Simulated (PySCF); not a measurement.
Screening by computed properties: pick the candidate that meets the target.

Each SMILES stands for a single optimised conformer of the isolated species, non-relativistic unless stated; the electronic structure was computed with PySCF and density fitting.

Dipoles, sizes and rotational constants follow the conformer. The torsions of the flexible species, by atom-mapped SMILES:
- `[F:1][SiH2:2][N:3]([CH2:4][SiH3:5])[C:6]1=[CH:7][CH2:8]1`: F1–Si2–N3–C4 23°, Si2–N3–C4–Si5 89°, Si2–N3–C6–C7 4°
- `[CH3:1][CH2:2][C@@H:3]1[C@H:4]([C:5]([F:6])([F:7])[F:8])[P@H:9]1=[O:10]`: C1–C2–C3–C4 -84°, C3–C4–C5–F6 -172°
- `[N:1]#[C:2][SiH2:3][SiH2:4][CH2:5][CH2:6][CH2:7][F:8]`: C2–Si3–Si4–C5 -9°, Si3–Si4–C5–C6 -85°, Si4–C5–C6–C7 64°, C5–C6–C7–F8 -68°
- `[CH2:1]=[N:2][C:3](=[CH2:4])[NH:5][C:6]([CH3:7])=[O:8]`: C1–N2–C3–C4 -35°, N2–C3–N5–C6 179°, C3–N5–C6–C7 -178°
- `[CH3:1][P@@:2]1(=[O:3])[CH2:4][CH2:5][C@H:6]1[C:7]([F:8])([F:9])[F:10]`: C5–C6–C7–F8 -83°
- `[CH:1]#[C:2][c:3]1[cH:4][n:5][n:6][cH:7][c:8]1[CH:9]([CH3:10])[CH3:11]`: C7–C8–C9–C10 62°

Question: Wanted: smallest rotational constant between 0.86 GHz and 0.95 GHz (GFN2-xTB) and HOMO energy below -8.3 eV (PBE0/pcSseg-1), at GFN2-xTB geometries. Which candidate meets both?
A. `C[P@@]1(=O)CC[C@H]1C(F)(F)F`
B. `C=C(NC(=O)C)N=C`
C. `[C@H]1([C@H](C(F)(F)F)[P@H]1=O)CC`
D. `N#C[SiH2][SiH2]CCCF`
E. `F[SiH2]N(C[SiH3])C1=CC1`

Answer: D. Computed values:
```csv
species,smallest rotational constant,HOMO energy
[C@H]1([C@H](C(F)(F)F)[P@H]1=O)CC,0.675 GHz,-7.65 eV
F[SiH2]N(C[SiH3])C1=CC1,0.743 GHz,-5.90 eV
C[P@@]1(=O)CC[C@H]1C(F)(F)F,0.804 GHz,-7.95 eV
N#C[SiH2][SiH2]CCCF,0.910 GHz,-8.62 eV
C=C(NC(=O)C)N=C,0.985 GHz,-6.55 eV
```

Question: Wanted: dipole moment above 3.5 D (PBE0/pcSseg-1) and HOMO–LUMO gap below 5 eV (PBE0/pcSseg-1), at GFN2-xTB geometries. Which candidate meets both?
A. `C[P@@]1(=O)CC[C@H]1C(F)(F)F`
B. `c1c(C(C)C)c(C#C)cnn1`
C. `N(C(=O)C)C(N=C)=C`
D. `F[SiH2]N(C[SiH3])C1=CC1`
E. `FC([C@H]1[C@H]([P@@H]1=O)CC)(F)F`

Answer: B. Computed values:
```csv
species,dipole moment,HOMO–LUMO gap
F[SiH2]N(C[SiH3])C1=CC1,0.27 D,5.97 eV
FC([C@H]1[C@H]([P@@H]1=O)CC)(F)F,3.01 D,8.06 eV
N(C(=O)C)C(N=C)=C,3.34 D,5.13 eV
C[P@@]1(=O)CC[C@H]1C(F)(F)F,3.72 D,8.75 eV
c1c(C(C)C)c(C#C)cnn1,4.80 D,4.80 eV
```

Timing: 6 timed runs behind this (PBE0/pcSseg-1 NMR shielding; inputs of 16 to 21 atoms) took 22 s to 2.4 min of wall time each (median 53 s), on one thread of Arm Neoverse N1 or Arm Neoverse V2 (where recorded). Some hosts were shared with other jobs.
